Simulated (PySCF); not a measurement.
This PySCF input asks for the NMR shieldings of SMILES O=C(O)[Si@@H](O)[Si@@](F)([SiH3])O[SiH3], CH$_{9}$FO$_{4}$Si$_{4}$; the geometry comes from GFN2-xTB.

```python
import basis_set_exchange as bse
import numpy as np
from pyscf import gto, dft
from pyscf.prop import nmr

atoms = """
O     3.196591    1.069994    0.048923
C     2.217828    0.948494   -0.653293
O     1.648248    2.003945   -1.247217
Si    1.354404   -0.733446   -0.980937
O     2.236624   -1.846117   -0.185489
Si   -0.669953   -0.938095    0.080453
F    -1.508608   -1.960015   -0.873700
Si   -0.991008   -1.630571    2.273998
O    -1.501901    0.448684   -0.058001
Si   -2.265864    1.720542   -0.712563
H     2.130181    2.822130   -1.031989
H     1.509398   -0.892203   -2.440528
H     3.176339   -1.739835   -0.050624
H     0.180423   -2.372820    2.754599
H    -1.194978   -0.512677    3.206642
H    -2.149582   -2.518622    2.449233
H    -2.917272    1.283015   -1.943826
H    -3.218999    2.125438    0.318839
H    -1.241673    2.731409   -0.961982
"""
names = dict.fromkeys(["O", "C", "Si", "F", "H"], "pcSseg-1")
basis = {el: gto.basis.parse(bse.get_basis(n, elements=[el], fmt="nwchem")) for el, n in names.items()}
mol = gto.M(atom=atoms, basis=basis, charge=0, verbose=0)
mf = dft.RKS(mol, xc="PBE0")
mf.grids.level = 2
mf.grids.alignment = dft.numint.BLKSIZE   # the property module wants whole blocks of grid points
mf.conv_tol = 1e-9
mf.kernel()

calc = nmr.RKS(mf)   # GIAO
C = mf.mo_coeff
Co = C[:, mf.mo_occ > 0]
resp = mf.gen_response(singlet=True, hermi=2)
def vind(x):   # induced exchange potential for any number of trial vectors
    d = np.einsum("pi,xij,qj->xpq", C, 2 * x.reshape(-1, C.shape[1], Co.shape[1]), Co, optimize=True)
    return np.einsum("xpq,pi,qj->xij", resp(d - d.transpose(0, 2, 1)), C, Co, optimize=True).ravel()
mo1, _ = nmr.rhf.solve_mo1(calc, with_cphf=vind)
sigma = calc.kernel(mo1)
for i, s in enumerate(sigma):   # ppm
    w = np.linalg.eigvalsh((s + s.T) / 2)
    print("%2d %-2s iso %8.1f  s11 %8.1f  s22 %8.1f  s33 %8.1f" % (i, mol.atom_pure_symbol(i), w.mean(), *w))
```

Problem. What does it print?

Solution. 
```
 0 O  iso   -177.4  s11   -520.6  s22   -265.7  s33    254.1
 1 C  iso     -3.3  s11   -111.8  s22     23.3  s33     78.4
 2 O  iso    102.1  s11    -81.3  s22    154.7  s33    232.8
 3 Si iso    393.1  s11    333.0  s22    373.3  s33    472.9
 4 O  iso    334.0  s11    290.9  s22    323.9  s33    387.1
 5 Si iso    328.8  s11    286.0  s22    318.8  s33    381.4
 6 F  iso    316.0  s11    226.1  s22    317.8  s33    404.2
 7 Si iso    464.3  s11    436.5  s22    473.2  s33    483.2
 8 O  iso    265.7  s11    184.3  s22    242.4  s33    370.4
 9 Si iso    392.0  s11    356.2  s22    363.0  s33    456.9
10 H  iso     24.8  s11     18.7  s22     23.4  s33     32.4
11 H  iso     26.2  s11     23.0  s22     24.9  s33     30.7
12 H  iso     30.1  s11     20.7  s22     25.1  s33     44.5
13 H  iso     28.2  s11     24.6  s22     26.9  s33     33.1
14 H  iso     28.2  s11     24.9  s22     26.7  s33     33.2
15 H  iso     28.0  s11     24.7  s22     25.8  s33     33.5
16 H  iso     26.5  s11     23.0  s22     25.0  s33     31.5
17 H  iso     26.5  s11     22.8  s22     25.1  s33     31.8
18 H  iso     26.5  s11     22.0  s22     26.7  s33     30.7
```

These numbers come from an equivalent density-fitted implementation of the same equations, which agrees with the script to about 0.01 ppm for H and up to a few tenths of a ppm for heavy atoms, so last digits may differ.

Size and cost of the density-fitted run: 243 basis functions, 2.4 min wall time on 1 thread of an Arm Neoverse N1, shared host; peak memory 1.1 GiB.
